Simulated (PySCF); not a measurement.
Polarisability and C₆ of Am²⁺ (americium, charge +2)

[Rn] 5f7, high-spin 8S determinant. Computed with PySCF 2.14 in ANO-RCC-VDZP, with the spin-free X2C one-electron Hamiltonian (Gaussian nucleus). Coupled (time-dependent) response in atomic units; α is the mean over directions. The basis has no added diffuse functions, which lowers α and C₆. A double-zeta set is small for polarisabilities.

```
method  mean α (bohr³)  C₆ (like pair)  S(−4)
   PBE           12.87           78.01  222.2
```

S(−4) is the Cauchy moment in α(ω) = α(0) + S(−4) ω² + …

α(iu) at PBE:

| u (hartree) | α(iu) (bohr³) |
| --- | --- |
| 0 | 12.87 |
| 0.0500 | 12.36 |
| 0.100 | 11.28 |
| 0.200 | 9.372 |
| 0.300 | 8.233 |
| 0.500 | 6.854 |
| 0.750 | 5.626 |
| 1.00 | 4.672 |
| 1.50 | 3.361 |
| 2.00 | 2.553 |
| 3.00 | 1.637 |
| 5.00 | 0.8358 |

A single London oscillator, α(iu) = α/(1 + u²/ω²), gives C₆ = (3/4) ω α². Matching the computed C₆ needs ω = 4 × 78.01 / (3 × 12.87²) = 0.628 hartree.

For an ion, C₆ is the dispersion term alone; charge-induced terms of lower order in 1/R come first.

Spin-orbit coupling, which splits the p, d and f shells strongly at this Z, is absent.
